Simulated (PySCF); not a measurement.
**SnAt at r²SCAN**

Level: r²SCAN. Sn cc-pVDZ-PP with ECP28, At cc-pVDZ-PP with ECP60; scalar-relativistic core potentials (PySCF 2.14).

| Quantity | Value |
| --- | --- |
| state | ²Π (doublet), unpaired electrons π ↑ |
| bond length | 2.827 Å |
| harmonic wavenumber | 169 cm⁻¹ |
| force constant | 1.28 mdyn/Å |
| rotational constant Be | 0.02763 cm⁻¹ |
| anharmonicity ωexe | 0.288 cm⁻¹ |
| vibration–rotation constant αe | 6.49e-05 cm⁻¹ |
| well depth De to Sn + At | 2.85 eV |
| dissociation energy D0 | 2.84 eV |
| bond order (Mayer) | 1.24 |
| dipole moment (positive dipole means Sn(−)At(+)) | -1.90 D |

Spin–orbit coupling is left out, which matters for elements this heavy, above all for dissociation energies. The state is the lowest determinant that a PBE0 search found; another state may lie lower at other levels.
